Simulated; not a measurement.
Ideal-gas functions of `FB[SiH2]S` at 500 K and 1 bar, from a frequency run at PBE0-D4/def2-TZVP.

Molar mass 93.99 g/mol, point group C1 (symmetry number 1), electronic degeneracy 1, moments of inertia 62.88, 234.431, 273.398 u Å². Harmonic wavenumbers (cm⁻¹, unscaled): 42, 122, 195, 247, 467, 508, 583, 685, 720, 807, 842, 929, 1102, 1312, 2210, 2236, 2583, 2706.

Use S(trans) = R[1.5 ln M + 2.5 ln T − 1.1517]; rotational temperatures θ = 24.2544 K / I; S(rot) = R[ln(√π/σ · √(T³/θAθBθC)) + 1.5]; for each mode x = 1.438777 ν̃/T, S = R[x/(eˣ − 1) − ln(1 − e⁻ˣ)] and H = RT x/(eˣ − 1); 1 cm⁻¹ = 0.0119627 kJ/mol; R = 8.31446 J/(mol·K).

**Question.** By hand: the entropy, in J/(mol·K).

**Answer.** Translation 176.3. Rotation: θ = 0.3857, 0.1035, 0.0887 K, giving 118.2. Vibration, mode by mode: 25.89, 17.06, 13.23, 11.33, 6.46, 5.86, 4.92, 3.90, 3.60, 2.96, 2.73, 2.24, 1.51, 0.93, 0.11, 0.10, 0.04, 0.03, in all 102.9. Electronic 0.0. Sum 397.4 J/(mol·K).

**Question.** By hand: H − E and G − E in kJ/mol, counted from the electronic energy.

**Answer.** Zero-point energy ½ × 18296 × 0.0119627 = 109.4; thermal vibration 25.2; translation, rotation and pV give 4 RT = 16.6. H − E = 151.2 kJ/mol, and G − E = 151.2 − 500 × 397.4/1000 = -47.5 kJ/mol.

Vibration gives 26 % of the entropy, 42.9 J/(mol·K) of it from the modes under 150 cm⁻¹: soft modes count most, and the harmonic formula is weakest for them. The sum counts one conformer and one mirror image; others add a mixing term.

Wall-clock times of runs on this molecule (8 atoms): PBE0-D4/def2-TZVP relaxation, 39 s; PBE0-D4/def2-TZVP vibrational analysis, 1.9 min. They ran on 2 threads of Arm Neoverse V1. The hosts were shared, and the program was a development build.
